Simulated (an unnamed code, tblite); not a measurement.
Forces on Nb₃C₃ at its PBE0-D4/def2-SVP geometry. The state is a doublet with charge 0.

In the def2 sets Nb takes a core potential; there is no spin–orbit coupling. The xTB rows come from tblite. Another isomer (doublet) lies 0.44 eV lower at PBE0-D4/def2-TZVP; other spin states weren't run for this one.

GFN1-xTB (tblite), largest force 4.99 eV/Å:

```xyz
6
positions Å, forces eV/Å
Nb   -0.652   -0.913   -0.984   -3.225   -2.345   -2.996
Nb    1.407    0.219   -0.153    3.847   -0.326    0.497
Nb   -0.908    1.609   -0.738   -3.077    0.812   -1.839
C    -0.780   -1.861    0.808    2.252    1.364    1.273
C     0.720    1.973    0.117    2.227    3.436    2.033
C     0.213   -1.026    0.949   -2.025   -2.941    1.031
```

GFN2-xTB (tblite), largest force 7.84 eV/Å:

```
Nb -4.205 -4.843 -4.511
Nb 7.196 -0.582 1.070
Nb -5.110 3.668 -1.824
C 1.640 0.493 1.641
C 2.376 3.711 2.004
C -1.897 -2.447 1.620
```

PBE-D4/def2-TZVP (unnamed code), largest force 0.80 eV/Å:

```
Nb -0.311 0.039 -0.339
Nb 0.510 -0.410 -0.066
Nb -0.330 -0.149 -0.259
C -0.421 -0.538 0.155
C 0.151 0.703 0.351
C 0.400 0.356 0.158
```

Wall time with 6 atoms in the input: PBE-D4/def2-TZVP single point in the unnamed code, 8.5 s on 4 threads, on Arm Neoverse V2. Time covers all that its run computed. The hosts were shared, and the unnamed code was a development build.
